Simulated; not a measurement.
The numbers below are computed, except where a source is named.
Isoelectronic series with 84 electrons, all held in the configuration [Hg] 6p4, which need not be the ground one along the series. Level of theory: Dirac Kohn-Sham, BLYP, spin-unpolarised, spherical densities, point nucleus; open shells fill j = l - 1/2 first (a radial shooting solver on a logarithmic mesh with Libxc functionals). Total energies (hartree) and mean radii <r> (bohr):

| ion | E (hartree) | 6p3/2 | 6p1/2 | 6s1/2 | 5d5/2 |
|---|---|---|---|---|---|
| Po | -22248.9365 | 3.005 | 2.568 | 2.064 | 1.195 |
| Ac5+ | -25782.3726 | 1.884 | 1.707 | 1.551 | 0.9689 |
| Pu10+ | -29669.7326 | 1.488 | 1.355 | 1.270 | 0.8263 |
| Es15+ | -33941.7284 | 1.253 | 1.137 | 1.083 | 0.7250 |
| Rf20+ | -38640.0310 | 1.091 | 0.9826 | 0.9448 | 0.6481 |
| Mt25+ | -43822.5024 | 0.9700 | 0.8646 | 0.8371 | 0.5872 |
| Fl30+ | -49573.3538 | 0.8749 | 0.7698 | 0.7491 | 0.5374 |

Cost: 7 timed runs behind this took 0.24 to 0.25 s of wall time each (median 0.25 s), on one thread (processor not recorded).
